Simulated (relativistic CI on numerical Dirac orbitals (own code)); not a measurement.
Level scheme of No⁴⁶⁺

These numbers are calculated, not measured: Dirac-Coulomb-Breit CI, separate exchange-only KLI orbitals for each configuration, model QED (radiative potential, 1s self-energy scaled to tabulated hydrogen-like ionisation energies), unscaled Slater integrals (own radial code, finite nucleus).

Configurations in the expansion (outside the closed core [Ar] 3d10): 4s2.4p6.4d10.4f10, 4s2.4p6.4d9.4f11, 4s2.4p6.4d10.4f9.5s, 4s2.4p6.4d8.4f12, 4s2.4p5.4d10.4f11, 4s2.4p6.4d10.4f8.5s2, 4s2.4p4.4d10.4f12, 4s.4p6.4d10.4f11, 4s2.4p5.4d9.4f12, 4p6.4d10.4f12, 4s.4p6.4d9.4f12. Levels of other configurations are missing.

The lowest level is 4s2.4p6.4d10.4f10 5I_8, with 53 % of that term; Hund's rules for 4s2.4p6.4d10.4f10 give 5I with J = 8, in agreement.

```
No.      Configuration  Term   J   E (eV)   %  Next component (%)
  1  4s2.4p6.4d10.4f10    5I   8   0.0000  53               37 3K
  2  4s2.4p6.4d10.4f10    3G   5   6.9487  47               18 5F
  3  4s2.4p6.4d10.4f10    3D   2   7.9759  29               24 3P
  4  4s2.4p6.4d10.4f10    3H   6  11.6365  48               25 5G
  5  4s2.4p6.4d10.4f10    3F   4  13.4076  50               18 5F
  6  4s2.4p6.4d10.4f10    3F   4  14.3600  37               25 1G
  7  4s2.4p6.4d10.4f10    1D   2  19.7385  28               21 3P
  8  4s2.4p6.4d10.4f10    5I   7  21.1903  75               21 3K
  9  4s2.4p6.4d10.4f10    5I   8  25.2417  37               24 1L
 10  4s2.4p6.4d10.4f10    5F   5  27.7011  37               26 3H
 11  4s2.4p6.4d10.4f10    3G   4  28.0913  37               26 5F
 12  4s2.4p6.4d10.4f10    5G   6  28.7219  43               28 3H
 13  4s2.4p6.4d10.4f10    5F   3  29.4163  43               30 3D
 14  4s2.4p6.4d10.4f10    3D   1  29.4782  53               26 5F
 15  4s2.4p6.4d10.4f10    5S   2  29.8009  36               31 3F
 16  4s2.4p6.4d10.4f10    3L   9  29.8612  80               20 3M
 17  4s2.4p6.4d10.4f10    3P   0  30.0484  55               23 1S
 18  4s2.4p6.4d10.4f10    5G   5  31.7713  48               23 5F
 19  4s2.4p6.4d10.4f10    3I   7  32.2892  48               22 3K
 20  4s2.4p6.4d10.4f10    3M  10  33.3782  84               16 1N
 21  4s2.4p6.4d10.4f10    3F   3  33.5245  44               28 5G
 22  4s2.4p6.4d10.4f10    5D   4  33.5438  32               17 1G
 23  4s2.4p6.4d10.4f10    1I   6  35.5524  31               28 3H
 24  4s2.4p6.4d10.4f10    3G   5  36.2550  27               24 3H
 25  4s2.4p6.4d10.4f10    5D   3  37.0899  41               35 3F
 26  4s2.4p6.4d10.4f10    3H   4  37.6787  35               31 1G
 27  4s2.4p6.4d10.4f10    3H   6  37.8717  27               27 3I
 28  4s2.4p6.4d10.4f10    1D   2  37.9308  28               22 3P
 29  4s2.4p6.4d10.4f10    1L   8  39.0443  40               36 3K
 30  4s2.4p6.4d10.4f10    1K   7  41.3059  39               31 3K
 31  4s2.4p6.4d10.4f10    5D   1  41.9621  45               43 3P
 32  4s2.4p6.4d10.4f10    3F   2  42.2319  57               12 3P
 33  4s2.4p6.4d10.4f10    1G   4  42.8261  32               26 3G
 34  4s2.4p6.4d10.4f10    3G   3  43.0177  40               32 3F
 35  4s2.4p6.4d10.4f10    3H   5  44.6332  46               25 3G
 36  4s2.4p6.4d10.4f10    5I   6  45.5986  60               27 3H
 37  4s2.4p6.4d10.4f10    5I   5  49.3792  34               25 3G
 38  4s2.4p6.4d10.4f10    5I   4  50.6714  31               21 1G
 39  4s2.4p6.4d10.4f10    3I   7  50.9849  35               26 3K
 40  4s2.4p6.4d10.4f10    5F   2  51.0333  63               26 1D
 41  4s2.4p6.4d10.4f10    3K   8  51.0849  38               35 3M
 42  4s2.4p6.4d10.4f10    3G   4  51.8201  40               16 3F
 43  4s2.4p6.4d10.4f10    3G   3  52.2592  34               24 5F
 44  4s2.4p6.4d10.4f10    3P   0  52.2690  93                5 5D
 45  4s2.4p6.4d10.4f10    3P   1  52.7274  50               30 5F
```

Energies count from the lowest computed level.

The mean weight of the leading LS term, summed over parents, in these 45 levels is 45 %, and that of the leading jj configuration (from the same eigenvectors) 92 %, so jj coupling describes them better and the LS labels are nominal.

At this charge energies of transitions that change n are usually good to better than 1 %, and those within a shell (Δn = 0) to a few per cent.

LS names give the leading component of a level, which can be under half, so a name can repeat, a term be missing and a line seem to break the LS rules.

The run behind this took 2.5 s of wall time on one thread (processor not recorded).
